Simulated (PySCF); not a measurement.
# $^{19}$F chemical shifts

PySCF 2.14.0 with density-fitted response routines calculation with PBE0/pcSseg-1 with gauge-including orbitals and GFN2-xTB structure; non-relativistic Hamiltonian, averaged over atoms made equivalent by symmetry, fast rotation or ring inversion, in vacuum, one computed conformer.

Shieldings were converted by a linear fit to measured shifts: $^{19}$F (scatter 6.0 ppm rms, 7.0 ppm with the 5 outliers that the fit left out vs CFCl3, solution or neat liquid, with a term for F on sp3 carbon). A few per cent of atoms miss by over 2 rms, more outside the fitted compound classes.

**Question.** Give the $^{19}$F shifts of `FC(F)C1([C@H]2CN2)CC1`.

**Answer.** 
```json
{"compound": "[F:1][CH:2]([F:3])[C:4]1([C@H:5]2[CH2:6][NH:7]2)[CH2:8][CH2:9]1", "environment": "F3: fluorine of a CF2 group", "δ (ppm)": "-112.7"}
{"compound": "[F:1][CH:2]([F:3])[C:4]1([C@H:5]2[CH2:6][NH:7]2)[CH2:8][CH2:9]1", "environment": "F1: fluorine of a CF2 group", "δ (ppm)": "-115.4"}
```

**Question.** Order these by $^{19}$F shift, lowest first.
A. CNc1c(F)csc1C
B. Cc1oc(C(F)(F)F)pc1C=O
C. O=C(Cl)C(F)(F)F
D. C=C(F)[Si]1(C#CC)[SiH2]O[SiH2]1

**Answer.** A (-135.9 ppm, aryl fluorine), D (-97.3 ppm, vinylic fluorine), C (-72.8 ppm, fluorine of a CF3 group), B (-63.1 ppm, fluorine of a CF3 group).

Cost: 5 timed runs behind this (PBE0/pcSseg-1 NMR shielding; inputs of 7 to 19 atoms) needed 9.9 s to 2.6 min of wall time each (median 48 s), on one thread of various Arm Neoverse and Intel Xeon processors (where recorded). Some hosts were shared, so the times are rough.
